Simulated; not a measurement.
C2H10BN, charge -1, doublet, at the geometry of the source list (a state made from the parent by changing its charge; the spin is typed, not shown lowest) (a gas-phase anion, which may not be bound at this level); PBE/STO-3G.

The program was given this input:
Input:
```yaml
crystal:
  periodic: [false, false, false]
  atoms:
    - {symbol: B, position_ang: [1.25460000, 0.28220000, 0.81690000]}
    - {symbol: H, position_ang: [1.84900000, -0.72330000, 1.06550000]}
    - {symbol: H, position_ang: [1.76290000, 0.91750000, -0.05490000]}
    - {symbol: H, position_ang: [1.03460000, 0.93010000, 1.79660000]}
    - {symbol: C, position_ang: [-0.10710000, -1.14110000, -0.83750000]}
    - {symbol: N, position_ang: [-0.21740000, -0.18940000, 0.25800000]}
    - {symbol: C, position_ang: [-1.03850000, 0.95350000, -0.11320000]}
    - {symbol: H, position_ang: [-1.08970000, -1.47870000, -1.18160000]}
    - {symbol: H, position_ang: [0.41760000, -0.66330000, -1.66360000]}
    - {symbol: H, position_ang: [0.47850000, -1.99910000, -0.51580000]}
    - {symbol: H, position_ang: [-0.63880000, -0.65320000, 1.05850000]}
    - {symbol: H, position_ang: [-2.04080000, 0.64840000, -0.42920000]}
    - {symbol: H, position_ang: [-0.55050000, 1.48220000, -0.93080000]}
    - {symbol: H, position_ang: [-1.11440000, 1.63410000, 0.73130000]}
basis:
  gaussian:
    orbitals: STO-3G
hamiltonian:
  xc: pbe
total_charge: -1
magnetization: {spin_polarized: true, initial_magnetization: 1}
```

It wrote (shortened):

```
Functional definition: PBE
424 factors; integrals over basis functions are off by at most 5.8e-5 eV
mean field evaluation 1: about -4327.3378 eV, gradient 2.4e1 eV
mean field evaluation 2: about -4324.4972 eV, gradient 3.6e1 eV
mean field evaluation 4: about -4332.6680 eV, gradient 5.4e0 eV
mean field evaluation 8: about -4332.8441 eV, gradient 2.5e-1 eV
mean field evaluation 16: about -4332.8447 eV, gradient 1.9e-3 eV
mean field evaluation 32: about -4332.5302 eV, gradient 1.1e0 eV
mean field -4332.84470841 eV, -159.2291061264 hartree, gradient 4.7e-5 eV, S^2 0.751077; 4 other end points of the search recorded, 0 dependent functions left out
reference -4332.84473003 eV, -159.2291069209 hartree; 18, 17 occupied and 12, 13 virtual orbitals, 424 factors
Total energy: -4332.84473003 eV, -159.2291069209 hartree
```
